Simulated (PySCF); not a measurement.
Compound: C2H4O3S2.
Atom-mapped SMILES: `[CH3:1][C:2](=[S:3])[S:4](=[O:5])(=[O:6])[OH:7]` (hydrogens: H8, H9, H10 on C1; H11 on O7)

Structure used (PBE0-D3(BJ)/def2-SVP), in Å, numbered top down from 1:
```xyz
11
C2H4O3S2 angstrom
C     -1.5326    0.3543   -0.4787
C     -0.7665   -0.2269    0.6529
S     -1.2789   -1.1996    1.8216
S      0.9867    0.3015    0.6418
O      1.0153    1.6685    0.1719
O      1.6679   -0.1347    1.8404
O      1.5244   -0.6110   -0.5937
H     -2.5656   -0.0132   -0.4718
H     -1.5143    1.4538   -0.4067
H     -1.0446    0.0990   -1.4341
H      1.9358   -1.4037   -0.2145
```

Linear response at CAM-B3LYP/def2-SVPD (PySCF, frozen core in the response, non-relativistic). One conformer (not necessarily the lowest) at the PBE0-D3(BJ)/def2-SVP geometry, without solvent, vibrations or thermal averaging.

Static isotropic polarisability: 76.00 au (11.26 Å³), principal values 60.0, 75.2, 92.7 au.

Task: What is the polarisability at 1064 nm and at the sodium D line?

Result: 76.77 au at 1064 nm (+1.0 %), 78.64 au at 589.3 nm (+3.5 %). The lowest singlet lies at 547 nm (f = 0.000), near or inside this range; the response is undamped and has a pole at each allowed excitation.

Task: What is the isotropic C6 coefficient between two such molecules, C6 = (3/π)∫α(iω)² dω?

Result: 2344 au (Eh·bohr⁶) by a ten-point quadrature over imaginary frequencies, which is 1400 eV·Å⁶ or 135 J·nm⁶/mol.

Task: Which effective excitation energy ω̄ makes London's formula C6 = (3/4)α²ω̄ exact here?

Result: ω̄ = 4·C6/(3α²) = 0.541 Eh = 14.7 eV.

Task: The lowest 6 singlets have (eV, f): 2.27, 0.000; 5.41, 0.013; 5.64, 0.050; 5.77, 0.140; 6.13, 0.008; 6.56, 0.021. What share of the static polarisability do they carry in the sum over states α = Σ f/ω²?

Result: 5.12 au, 6.7 % of α; the largest term, 3.10 au, is that of the state at 5.77 eV. Their oscillator strengths add up to 0.23. Higher states carry the rest.

Task: How many electrons N does the Slater–Kirkwood formula C6 = (3/4)·√N·α^(3/2) need to give this C6?

Result: N = (4·C6/3)²/α³ = 22.3; the species has 72 electrons in all.

Task: How anisotropic is the static polarisability, by Δα² = ½[(α1 − α2)² + (α2 − α3)² + (α3 − α1)²]?

Result: Δα = 28.3 au, or 0.37 of the isotropic value.

Task: What does −C6/R⁶ come to at R = 8 Å between centres?

Result: -520 J/mol. This is the leading, orientation-averaged term; C8 and higher terms are left out.

Timing: the TDDFT CAM-B3LYP/def2-SVPD run behind this (11 atoms in its input) took 39 s on one thread of Arm Neoverse V1, with a peak memory of 0.89 GiB. The host was shared with other jobs, which can slow a run.
